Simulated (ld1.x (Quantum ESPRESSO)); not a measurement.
# An odd input for ld1.x (Quantum ESPRESSO) 7.5 (Np)

Command:

```bash
ld1.x < Np.in > Np.out
```

Input:

```
&input
   title='Np', zed=93., rel=1, dft='PZ', iswitch=3,
   config='[Rn] 5f4 6d1 7s1 7p1',
   nld=4, rlderiv=4.45, eminld=-2.0, emaxld=5.0, deld=0.02
 /
 &inputp
   pseudotype=2, tm=.true., lloc=-1,
   nlcc=.false.,
   file_pseudopw='Np.UPF', file_wfcaegen='ae.wfc', file_wfcncgen='nc.wfc', file_beta='beta', file_chi='chi'
 /
4
7S  1  0   1.00   0.00  3.55  3.55  0.0
7P  2  1   1.00   0.00  4.10  4.10  0.0
6D  3  2   1.00   0.00  2.95  2.95  0.0
5F  4  3   4.00   0.00  1.80  1.80  0.0
 &test
   configts(1)='5f4 6d1 7s1 7p1'
 /
```

This is an input that runs to its end, with one change: rcloc left out although the local part is a smoothed all-electron potential.

Q: How does the run end?

A: The program refuses the input: "ld1_readin: rcloc must be positive".

```
Program LD1 v.7.5

 %%%%%%%%%%%%%%%%%%%%%%%%%%%%%%%%%%%%%%%%%%%%%%%%%%%%%%%%%%%%%%%%%%%%%%%%%%%%%%
     Error in routine ld1_readin (1):
     rcloc must be positive
 %%%%%%%%%%%%%%%%%%%%%%%%%%%%%%%%%%%%%%%%%%%%%%%%%%%%%%%%%%%%%%%%%%%%%%%%%%%%%%

     stopping ...
```
